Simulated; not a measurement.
At66+, configuration [Ar] 3d1. Calculated with a radial shooting solver on a logarithmic mesh with Libxc functionals: Dirac Kohn-Sham, BLYP, spin-unpolarised, spherical densities, finite nucleus; open shells fill j = l - 1/2 first; Fermi nuclear charge, rms radius 5.5391 fm. Some entries of the table are withheld. Estimate them.

orbital  occ.  eigenvalue (eV)  r(max) (bohr)  <r> (bohr)
1s1/2       2              (1)       0.009301     0.01529
2s1/2       2        -22465.65        0.05438     0.06312
2p1/2       2        -21858.91        0.03950     0.05156
2p3/2       4        -19220.97        0.04747     0.06063
3s1/2       2              (2)         0.1482      0.1560
3p1/2       2              (3)            (4)      0.1461
3p3/2       4              (5)            (6)      0.1601
3d3/2       1              (7)         0.1154      0.1367
3d5/2       0              (8)         0.1193      0.1410
4s1/2       0        -4573.544         0.2995      0.2984
4p1/2       0              (9)         0.2913      0.2905
4p3/2       0             (10)         0.3127      0.3106

Answer. 
(1) 1s1/2 eigenvalue (eV): -100953.1
(2) 3s1/2 eigenvalue (eV): -8739.763
(3) 3p1/2 eigenvalue (eV): -8504.217
(4) 3p1/2 r(max) (bohr): 0.1371
(5) 3p3/2 eigenvalue (eV): -7818.152
(6) 3p3/2 r(max) (bohr): 0.1514
(7) 3d3/2 eigenvalue (eV): -7495.771
(8) 3d5/2 eigenvalue (eV): -7342.110
(9) 4p1/2 eigenvalue (eV): -4470.065
(10) 4p3/2 eigenvalue (eV): -4211.598

The run behind this took 0.08 s (wall time) on one thread (processor not recorded).
